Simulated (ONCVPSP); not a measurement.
## What one change does to a pseudopotential (Fr, ONCV)

```
Element                 : francium
Generator               : ONCVPSP 4.0.1
Type                    : optimised norm-conserving Vanderbilt (ONCV)
Functional              : PBEsol
Relativity              : scalar-relativistic
Frozen core             : [Xe] 4f14 5d10
Valence charge          : 9
Reference configuration : 6s2 6p6 7s1
Partial waves           : 6s+7s: rc 2.85 bohr, ncon 4, nbas 9, qcut 5.4 1/bohr, 2 projectors; 6p: rc 3.00 bohr, ncon 4, nbas 8, qcut 3.9 1/bohr, 1 projector; d scattering state at 0.1 Ha: rc 3.00 bohr, ncon 4, nbas 8, qcut 3.2 1/bohr, 1 projector
Local potential         : polynomial inside 2.75 bohr (lpopt 2, dvloc0 6 Ha)
Core correction         : Teter function, fcfact 3, rcfact 1.25
```

All-electron outer shells of the reference configuration (PBEsol, scalar-relativistic, ld1.x):

```csv
shell,level (eV),outermost node (bohr),outermost maximum (bohr)
6s,-28.53,0.88,1.58
6p,-12.24,1.01,1.93
7s,-2.17,2.12,4.58
```

Change: local potential polynomial inside 2.40 bohr (lpopt 5, dvloc0 1 Ha).

Cutoffs: the cutoffs (Ha) at which the residual kinetic energy of the hardest occupied pseudo-wave falls to 1 and 0.1 mHa per electron; they do not see the model core or the augmentation charge, which bear on the density cutoff. Errors are all-electron minus pseudo energies relative to the spin-unpolarised reference configuration.

**Question.** Predict the effect on cutoff, ghosts and configuration errors.

**Answer.** The potential gets neither clearly harder nor softer (8.0 Ha and 9.7 Ha → 8.0 Ha and 9.7 Ha); of the 4 tests that both files solve, the error grows in 0 and shrinks in 2 by more than 15 % and 0.3 meV (median size 11.5 → 1.7 meV); neither file shows a bound ghost.

| quantity | base | changed |
| --- | --- | --- |
| cutoff, loose | 8.0 Ha | 8.0 Ha |
| cutoff, tight | 9.7 Ha | 9.7 Ha |
| bound ghosts | none | none |
| GHOST(+) flags under 300 eV | none | none |
| error for 6s2 6p6 7s0, meV [ΔE 3.97 eV] | -0.3 | -0.1 |
| error for 6s2 6p6 7s0.5, meV [ΔE 1.52 eV] | -0.1 | -0.1 |
| error for 6s2 6p6 7s0 7p1, meV [ΔE 1.59 eV] | -23 | +3.3 |
| error for 6s2 6p5 7s1, meV [ΔE 16.32 eV] | -57 | -24 |
| s: phases at 2.90 bohr within 0.05 rad from the reference energy up to (Ha; the scan ends near 5) | 3.2 | 3.3 |
| p: phases at 3.04 bohr within 0.05 rad from the reference energy up to (Ha; the scan ends near 5) | 0.3 | 0.5 |
| d: phases at 3.04 bohr within 0.05 rad from the reference energy up to (Ha; the scan ends near 5) | 1.5 | 1.2 |
| rms error of d²Exc/dni dnj with the model core, mHa | 1.62 | 1.62 |

Cost: two timed runs behind this took 6.4 s of wall time each, on one thread (processor not recorded).
